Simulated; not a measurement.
(Me)3Zr-O-SiH3 (C₃H₁₂OSiZr). Total charge 0; singlet. Geometry PBE0-D4/def2-SVP.

Cartesian coordinates in Å:
```
Zr -0.282 0.226 0.142
C 0.619 1.584 1.648
C -1.257 1.472 -1.414
C -1.836 -0.981 1.169
O 1.079 -0.918 -0.627
Si 2.252 -1.893 -1.286
H 1.310 1.067 2.338
H -0.180 2.043 2.262
H 1.181 2.409 1.172
H -2.262 1.079 -1.658
H -0.691 1.546 -2.359
H -1.393 2.501 -1.027
H -2.811 -0.460 1.125
H -1.980 -1.989 0.741
H -1.580 -1.110 2.238
H 2.916 -2.689 -0.210
H 1.638 -2.829 -2.276
H 3.279 -1.057 -1.978
```

In the def2 sets Zr takes a core potential; there is no spin–orbit coupling.

Task: Estimate the orbital energies around the gap (eV) with PBE-D4/def2-TZVPD, revPBE-D4/def2-TZVP, BLYP-D4/def2-TZVPD, r2SCAN-D4/def2-TZVP, PBE0-D4/def2-TZVPD.

Result: 
```tsv
orbital	PBE-D4/def2-TZVPD	revPBE-D4/def2-TZVP	BLYP-D4/def2-TZVPD	r2SCAN-D4/def2-TZVP	PBE0-D4/def2-TZVPD
HOMO−13	-10.22	-10.14	-10.10	-10.60	-11.80
HOMO−12	-9.60	-9.54	-9.50	-9.97	-11.12
HOMO−11	-9.59	-9.53	-9.48	-9.96	-11.11
HOMO−10	-9.43	-9.38	-9.34	-9.80	-10.96
HOMO−9	-9.42	-9.37	-9.32	-9.79	-10.94
HOMO−8	-9.41	-9.35	-9.31	-9.78	-10.92
HOMO−7	-9.16	-9.11	-9.06	-9.52	-10.65
HOMO−6	-9.15	-9.10	-9.05	-9.51	-10.64
HOMO−5	-9.15	-9.10	-9.05	-9.51	-10.61
HOMO−4	-7.58	-7.52	-7.50	-7.89	-8.96
HOMO−3	-7.58	-7.52	-7.50	-7.89	-8.96
HOMO−2	-6.55	-6.46	-6.41	-6.78	-7.82
HOMO−1	-6.14	-6.08	-6.02	-6.41	-7.45
HOMO	-6.12	-6.06	-5.99	-6.39	-7.43
LUMO	-1.78	-1.67	-1.67	-1.50	-0.79
LUMO+1	-1.76	-1.65	-1.65	-1.49	-0.78
LUMO+2	-1.08	-0.89	-0.98	-0.62	-0.35
LUMO+3	-0.82	-0.63	-0.77	-0.36	-0.06
LUMO+4	-0.48	-0.31	-0.41	-0.17	0.27
LUMO+5	-0.43	-0.25	-0.35	-0.12	0.32
```

Wall time of the runs with 18 atoms in the input: revPBE-D4/def2-TZVP single point, 3 s; PBE-D4/def2-TZVPD single point, 4.7 s; BLYP-D4/def2-TZVPD single point, 6.5 s; PBE0-D4/def2-TZVPD single point, 7 s; r2SCAN-D4/def2-TZVP single point, 7.5 s. They ran on 4 threads of Arm Neoverse V2. Launch command: `dft run in.yaml --threads 4 --pin off --events-out ev --progress --plain --max-ram 4787MiB`. This isn't a like-for-like benchmark. The hosts were shared, and the program was a development build.
